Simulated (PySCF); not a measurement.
C₂H₂Cl₂, SMILES Cl/C=C/Cl (connectivity only; charge and spin as stated), charge +1, multiplicity 2.

Geometry: r2SCAN-D4/def2-SVP. The spin state was assumed, not searched.

The numbers are results of CAM-B3LYP/def2-TZVPD run with PySCF, not measurements.

The molecule is in vacuum.

Computed frontier levels, dipole moment and polarisability:
```json
{
  "α spin, highest occupied and lowest empty level": "-15.33 and -6.84 eV",
  "β spin, highest occupied and lowest empty level": "-16.74 and -10.09 eV",
  "dipole_moment_about_the_centre_of_nuclear_charge": "0.00 D",
  "mean_static_polarisability": "55.4 bohr³ (8.20 Å³)",
  "polarisability_principal_values": "31.3, 39.4, 95.4 bohr³",
  "⟨S²⟩": "0.756 (pure state 0.75)"
}
```
